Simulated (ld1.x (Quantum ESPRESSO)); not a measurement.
# Building the RRKJ potential for Au (PBE, scalar-relativistic).

```json
{"Element": "gold", "Generator": "ld1.x (Quantum ESPRESSO) 7.5", "Type": "norm-conserving RRKJ (Kleinman–Bylander form)", "Functional": "PBE", "Relativity": "scalar-relativistic", "Frozen core": "[Kr] 4d10", "Valence charge": "33", "Reference configuration": "4f14 5s2 5p6 5d10 6s1 6p0", "Partial waves": "5s (bound): rc 1.45 bohr; 5p (bound): rc 1.75 bohr; 4f (bound): rc 1.00 bohr; 5d (bound): rc 1.45 bohr", "Local potential": "the d channel", "Core correction": "Bessel-smoothed model core, default radius (core density twice the valence density)", "rho0": "0.005"}
```

Occupied shells without a wave of their own: 6s. They enter only through the test configuration that unscreens the potential, and ld1.x also counts them in the model core charge.

All-electron outer shells of the reference configuration (PBE, scalar-relativistic, ld1.x):

```tsv
shell	level (eV)	outermost node (bohr)	outermost maximum (bohr)
4p	-546.41	0.22	0.40
4d	-325.90	0.20	0.41
5s	-108.37	0.48	0.84
4f	-81.12	–	0.37
5p	-59.78	0.52	0.96
5d	-6.88	0.56	1.21
6s	-5.76	1.11	2.32
6p	-0.77	1.32	3.64
```

(1) Does the generator finish with these settings?

## Answers

(1) No. ld1.x (Quantum ESPRESSO) 7.5 stopped with "run_pseudo: Errors in PS-KS equation": the pseudo-atom solver did not find the valence states with the expected number of nodes, which is the usual sign of a ghost state. Before that it printed "Warning: n=2, l=0 expected 1 nodes, found 2".

Time and hardware: the calculation behind this lasted 1.5 s of wall time on one thread (processor not recorded).
